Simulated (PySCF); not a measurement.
Two species compared at the same levels of theory.

First species: C5H10O2.
Numbering: `[CH3:1][CH2:2][CH2:3][C:4](=[O:5])[O:6][CH3:7]` (hydrogens: H8, H9, H10 on C1; H11, H12 on C2; H13, H14 on C3; H15, H16, H17 on C7)

Structure used (GFN2-xTB), in Å, numbered top down from 1:
```xyz
17
C5H10O2 angstrom
C     -1.9465    0.7058    0.3908
C     -1.6620   -0.6739   -0.1893
C     -0.3590   -1.2634    0.3604
C      0.8225   -0.4303   -0.0775
O      1.1468   -0.2255   -1.2169
O      1.4742    0.0750    0.9785
C      2.5993    0.8956    0.6971
H     -1.9832    0.6646    1.4774
H     -1.1702    1.4100    0.1001
H     -2.9004    1.0806    0.0273
H     -1.5844   -0.6058   -1.2755
H     -2.4839   -1.3502    0.0532
H     -0.2226   -2.2711   -0.0362
H     -0.3801   -1.3028    1.4493
H      2.3432    1.6426   -0.0571
H      2.8731    1.3724    1.6350
H      3.4262    0.2883    0.3232
```

Second species: C₅H₇ClO.
Numbering: `[Cl:1][C:2]1=[CH:3][CH2:4][CH2:5][CH2:6][O:7]1` (hydrogens: H8 on C3; H9, H10 on C4; H11, H12 on C5; H13, H14 on C6)

Geometry (GFN2-xTB, Å), atoms numbered from 1 in this order:
```
atom  x, y, z in Å
Cl1    3.1679   -0.9183   -0.0200
C2     1.5100   -0.4426   -0.0305
C3     1.1313    0.8159   -0.2105
C4    -0.3186    1.2043   -0.1488
C5    -1.1234    0.0707    0.4829
C6    -0.6665   -1.2536   -0.1206
O7     0.7010   -1.5090    0.1601
H8     1.8647    1.5840   -0.3797
H9    -0.4247    2.1190    0.4376
H10   -0.6878    1.4189   -1.1567
H11   -0.9422    0.0461    1.5587
H12   -2.1912    0.2027    0.3120
H13   -0.8121   -1.2371   -1.2086
H14   -1.2091   -2.1015    0.3018
```

Levels: PBE0/def2-SVPD for HOMO energy, LUMO energy, HOMO–LUMO gap and static isotropic polarisability; TDDFT PBE0/def2-SVPD for lowest singlet excitation; TDA PBE0/def2-SVPD for lowest triplet excitation (Tamm–Dancoff). Geometries: GFN2-xTB. Each species is one conformer at its optimised geometry, gas phase, non-relativistic unless stated; the electronic structure was computed with PySCF and density fitting.

The conformers computed, where there is a choice (atom-mapped SMILES and torsion angles):
- `[CH3:1][CH2:2][CH2:3][C:4](=[O:5])[O:6][CH3:7]`: C1–C2–C3–C4 -65°, C2–C3–C4–O5 -60°, C3–C4–O6–C7 -179°

The conformers of `ClC1=CCCCO1` aren't listed.

Values for the first species:

* HOMO energy: -8.01 eV
* LUMO energy: 0.17 eV
* HOMO–LUMO gap: 8.18 eV
* Lowest singlet excitation: 5.92 eV
* Lowest triplet excitation (Tamm–Dancoff): 5.39 eV
* Static isotropic polarisability: 68.2 au

(1) Estimate the same properties for the second species, and the change in each.

Answers

(1) 
```
                                property     first    second  second less first
                             HOMO energy  -8.01 eV  -6.59 eV           +1.42 eV
                             LUMO energy   0.17 eV   0.34 eV           +0.17 eV
                           HOMO–LUMO gap   8.18 eV   6.93 eV           -1.25 eV
               lowest singlet excitation   5.92 eV   5.85 eV           -0.07 eV
lowest triplet excitation (Tamm–Dancoff)   5.39 eV   4.19 eV           -1.20 eV
         static isotropic polarisability   68.2 au   75.0 au            +6.8 au
```

On the first: S1 lies 2.26 eV below the HOMO–LUMO gap; its leading configuration is HOMO→LUMO, weight 0.93. The polarisability is 10.10 Å³ as a volume (1 au = 0.148185 Å³), or 1.22 au for each of the 56 electrons.

On the second: S1 lies 1.08 eV below the HOMO–LUMO gap; its leading configuration is HOMO→LUMO, weight 0.57, beside HOMO→LUMO+1, weight 0.33. The polarisability is 11.11 Å³ as a volume (1 au = 0.148185 Å³), or 1.21 au for each of the 62 electrons.

Timing: of two timed runs behind this (TDDFT PBE0/def2-SVPD; inputs of 14 to 17 atoms), the shorter needed 29 s of wall time and the longer 70 s, on one thread of Intel Xeon Platinum 8488C (where recorded). Some hosts were shared with other jobs.
